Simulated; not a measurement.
# Redistribution: SiH2(NH2)(SiH3) + C2H8N2Si → Si2N2H8 + C2H7NSi

Species: SiH2(NH2)(SiH3), singlet; C2H8N2Si `CN(C)[Si]N`, singlet; Si2N2H8 `N[SiH2][SiH2]N`, singlet; C2H7NSi `CN(C)[SiH]`, singlet. The partners trade H for NH2; both sit on Si, so the bond types are kept.

Shapes, held fixed at every level: PBE0-D4/def2-TZVP. Flexible molecules stand in one conformer, not always the lowest. Programs: an electronic-structure code. Electronic energies: no zero-point or thermal term.

Estimate ΔE of this reaction.

The highest level, CCSD(T)/CBS estimate, gives ΔE = +51.2 kJ/mol; the levels span +51.2 to +57.4. The column of differences is taken from that level and isn't an error. No measured value is set beside it here. The CBS estimate extrapolates MP2 from def2-TZVPP and def2-QZVPP and adds CCSD(T) − MP2 in the triple-zeta set, cores frozen. Core time is wall time times threads, on shared x86 and Arm servers, and rough.

```tsv
level	kind	ΔE (kJ/mol)	less CCSD(T)/CBS estimate	core time (sum over the molecules)
HF/def2-TZVPP	Hartree–Fock	+52.5	+1.3	–
SPW92/def2-TZVPP	LDA	+57.4	+6.2	23 s
BHLYP-D4/def2-TZVPP	global hybrid	+53.2	+2.0	49 s
r2SCAN0-D4/def2-TZVPP	global hybrid	+56.1	+4.9	77 s
wB97M-V/def2-TZVPP	range-separated hybrid	+53.3	+2.1	2.9 min
wB97X-V/def2-TZVPP	range-separated hybrid	+53.4	+2.2	2 min
B2PLYP/def2-TZVPP	double hybrid	+53.1	+1.9	93 s
CCSD(T)/CBS estimate	coupled cluster or CI	+51.2	0.0	35 min
```

Cost: 31 of the runs behind this (inputs of 10 to 13 atoms) needed 0.9 s to 4.5 min of wall time each (median 6.5 s), on 2 to 4 threads of various Arm Neoverse and Intel Xeon processors (where recorded), plus one NVIDIA H100 GPU for one of the runs. Some hosts and some GPUs were shared with other jobs. The program was a development build.
